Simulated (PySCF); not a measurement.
These 4 structures share the formula C3H10SSi. The calculation used PySCF 2.14.0, PBE0-D3(BJ)/def2-SVP geometry optimisation, gas phase. Energies are electronic, without zero-point or thermal terms, for one conformer each. No frequencies were run at this level. Point groups hold within 0.08 Å.

Question: Order them by energy at this level, lowest first, and give relative energies in kJ/mol.
A. `[CH3:1][CH:2]([CH3:3])[S:4][SiH3:5]` with C1–C2–S4–Si5 164°
B. `[CH3:1][CH2:2][CH2:3][S:4][SiH3:5]` with C1–C2–C3–S4 60°, C2–C3–S4–Si5 68°
C. `[CH3:1][S:2][CH2:3][CH2:4][SiH3:5]` with C1–S2–C3–C4 69°, S2–C3–C4–Si5 177°
D. `[SiH3:1][CH2:2][CH2:3][CH2:4][SH:5]` with Si1–C2–C3–C4 180°, C2–C3–C4–S5 -178°, C3–C4–S5–H -63°

Answer: A (0.0), B (3.9), D (69.5), C (79.4).

As drawn, the highest has an Si–C bond, which the lowest lacks. Neighbours about 10 kJ/mol apart or less (CC(C)S[SiH3] and CCCS[SiH3]; [SiH3]CCCS and CSCC[SiH3]) can change places with a better method, another conformer or zero-point energy.

```
      SMILES      E (Eh)  E rel (kJ/mol)  dipole (D)  point group        A, B, C (MHz)
CC(C)S[SiH3]  -807.33988             0.0        1.63           C1     5343, 1794, 1506
  CCCS[SiH3]  -807.33838             3.9        1.59           C1     4768, 1714, 1550
  [SiH3]CCCS  -807.31341            69.5        1.29            –  13057, 875.6, 845.4
  CSCC[SiH3]  -807.30964            79.4        1.28           C1     8302, 1144, 1071
```

Q: As an exercise, what shares would exp(−E/RT) give at 500 K from these electronic energies alone (no entropy, no degeneracies)?

A: RT = 4.157 kJ/mol: CC(C)S[SiH3] 72.1 %, CCCS[SiH3] 27.9 %, [SiH3]CCCS under 0.1 %, CSCC[SiH3] under 0.1 %.

Time and hardware: 4 timed runs behind this (PBE0-D3(BJ)/def2-SVP geometry optimisation; inputs of 15 atoms) took 35 to 70 s of wall time each, on one thread of Arm Neoverse V1 or Intel Xeon Platinum 8488C (where recorded). Some hosts were shared, so the times are rough.
